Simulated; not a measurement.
# A rate constant, worked out

An elementary step of CH₄Cl₂Si, singlet (CH₄Cl₂Si ([CH3][SiH]([Cl])[Cl]) → CH₃ClSi ([CH2][SiH][Cl]) + HCl; Si–Cl, C–H broken or loosened, Cl–H formed or tightened). The start structure is the reactant molecule, and the electronic barrier above it is 3.694 eV by CCSD(T) at an estimated basis limit (MP2 extrapolated from triple and quadruple zeta, plus CCSD(T) − MP2 in triple zeta). Computed with an electronic-structure code (basis: def2-TZVPP and def2-QZVPP); correlated methods freeze the cores. Extrapolation: Hartree–Fock as exp(−7.88 √X), correlation as X^−2.97. Harmonic wavenumbers at PBE0-D4/def2-TZVP, in cm⁻¹:

Start: 165, 176, 188, 246, 501, 570, 679, 746, 760, 849, 894, 1279, 1440, 1442, 2260, 3054, 3143, 3150.

Saddle: 502i, 85, 165, 210, 408, 542, 582, 634, 660, 688, 864, 932, 981, 1299, 1360, 2312, 3160, 3260.

Work out the transition-state-theory rate constant at 700 K from these numbers alone (harmonic vibrations; rotation, path degeneracy and anharmonicity left out), and the Wigner tunnelling factor. Use 1 cm⁻¹ = 1.2398 × 10⁻⁴ eV and k_B = 8.617 × 10⁻⁵ eV/K.

Zero-point energies, half the sums: start 21542/2 cm⁻¹ = 1.3354 eV; saddle, real modes only, 18142/2 cm⁻¹ = 1.1247 eV.
Barrier with zero-point energy: 3.694 + 1.1247 − 1.3354 = 3.4833 eV.
k_BT = 0.06032 eV, so the barrier is 57.75 k_BT.
Vibrational partition functions from the zero-point level, ln q = −Σ ln(1 − exp(−hν/k_BT)): start 6.637, saddle 6.976.
k = (k_BT/h) exp(ln q‡ − ln q) exp(−E0/k_BT), with log₁₀(k_BT/h in s⁻¹) = 13.16: log₁₀ k = 13.16 + (0.339 − 57.75)/2.3026 = -11.77, so k ≈ 2 × 10^(-12) s⁻¹.
Wigner factor: 1 + (hν‡/k_BT)²/24 = 1 + (1.03)²/24 = 1.04. A change of 1 kcal/mol (0.043 eV) in the barrier would change k by a factor of 2.1 at this temperature.

The T1 diagnostic stays at or below 0.014.

Labels in which every atom is bracketed show which atoms are joined, not bond orders.

For scale, one of the runs: CCSD(T)/def2-TZVPP, 213 basis functions, launched by `dft run in.yaml --threads 4 --pin off --events-out ev --progress --plain --max-ram 9574MiB`. Hardware: 4 CPU threads of an Intel Xeon Platinum 8375C, shared host. Wall time 33 s; peak host memory 2.7 GiB.
